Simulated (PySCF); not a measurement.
**Frontier levels across methods**

Species: CH₈B₂GeO.
Atom-mapped SMILES: `[BH2:1][CH2:2][BH:3][O:4][GeH3:5]` (hydrogens: H6, H7 on B1; H8, H9 on C2; H10 on B3; H11, H12, H13 on Ge5)

Geometry (PBE0-D3(BJ)/def2-SVP, Å), atoms numbered from 1 in this order:
```
atom  x, y, z in Å
B1    -1.7884   -0.0671    1.0476
C2    -1.2414   -0.0182   -0.3955
B3    -0.1151    1.1091   -0.3532
O4     1.1704    0.8736   -0.0329
Ge5    2.0933   -0.5897    0.4662
H6    -1.3189   -0.8365    1.8601
H7    -2.6404    0.7062    1.4246
H8    -1.9986    0.3352   -1.1126
H9    -0.7908   -0.9722   -0.7119
H10   -0.4019    2.2629   -0.6038
H11    3.1896   -0.7585   -0.5933
H12    1.1588   -1.8081    0.5249
H13    2.6734   -0.2494    1.8439
```

Basis pcSseg-1 throughout (PySCF), one geometry. Isolated species at its PBE0-D3(BJ)/def2-SVP geometry (one conformer only). The calculation is non-relativistic, for germanium too.

Question: How do the orbital energies, the gap and the dipole change with the method?

Answer: 
| method | kind | HOMO (eV) | LUMO (eV) | gap (eV) | μ (D) | SCF cycles |
| --- | --- | --- | --- | --- | --- | --- |
| BLYP | GGA | -6.55 | -2.33 | 4.22 | 2.12 | 13 |
| OPBE | GGA | -6.64 | -2.30 | 4.34 | 2.14 | 13 |
| B97-D | GGA | -6.67 | -2.30 | 4.38 | 2.09 | 13 |
| PBE | GGA | -6.67 | -2.50 | 4.17 | 2.13 | 13 |
| KT2 | GGA | -6.76 | -2.53 | 4.24 | 2.05 | 13 |
| KT3 | GGA | -6.77 | -2.40 | 4.37 | 2.08 | 13 |
| BP86 | GGA | -6.79 | -2.56 | 4.23 | 2.10 | 13 |
| LDA | LDA | -6.79 | -2.78 | 4.01 | 2.18 | 13 |
| B97-2 | global hybrid | -7.75 | -1.51 | 6.24 | 2.08 | 12 |
| B3LYP | global hybrid | -7.79 | -1.74 | 6.05 | 2.10 | 12 |
| PBE0 | global hybrid | -8.01 | -1.54 | 6.47 | 2.10 | 12 |
| mPW1PW91 | global hybrid | -8.04 | -1.52 | 6.52 | 2.09 | 12 |
| BHandHLYP | global hybrid | -9.28 | -0.49 | 8.78 | 2.08 | 10 |
| CAM-B3LYP | range-separated hybrid | -9.38 | -0.42 | 8.96 | 2.12 | 11 |
| wB97X-D | range-separated hybrid | -9.88 | 0.36 | 10.24 | 2.08 | 12 |
| LC-wPBE | range-separated hybrid | -10.72 | 0.77 | 11.49 | 2.13 | 12 |
| HF | Hartree–Fock | -11.28 | 2.01 | 13.30 | 2.04 | 11 |

The HOMO spans 4.73 eV, from BLYP down to HF, and the gap runs from 4.01 eV (LDA) to 13.30 eV (HF). Over the methods BLYP (0 %), OPBE (0 %), B97-D (0 %), PBE (0 %), KT2 (0 %), KT3 (0 %), BP86 (0 %), LDA (0 %), B97-2 (21 %), B3LYP (20 %), PBE0 (25 %), mPW1PW91 (25 %), BHandHLYP (50 %), HF (100 %), a straight line through the gap against the share of exact exchange rises by 0.91 eV for each 10 % (correlation coefficient 0.999). The dipole ranges from 2.04 D (HF) to 2.18 D (LDA). This basis has no diffuse functions.

The vertical ΔSCF ionisation energy at CAM-B3LYP/def2-SVPD is 10.19 eV; −ε(HOMO) comes closest to it with wB97X-D (9.88 eV).

Cost: 18 timed runs behind this (inputs of 13 atoms) took 6.3 s to 2.2 min of wall time each (median 16 s), on one thread of Arm Neoverse V1 or Arm Neoverse V2. Of these: HF/pcSseg-1 NMR shielding, 6.3 s; mPW1PW91/pcSseg-1 NMR shielding, 11 s; wB97X-D/pcSseg-1 NMR shielding, 15 s; BP86/pcSseg-1 NMR shielding, 16 s; PBE/pcSseg-1 NMR shielding, 16 s; TDDFT CAM-B3LYP/def2-SVPD, 2.2 min. The times give a sense of scale, and aren't a controlled comparison. The hosts were shared with other jobs, which can slow a run.
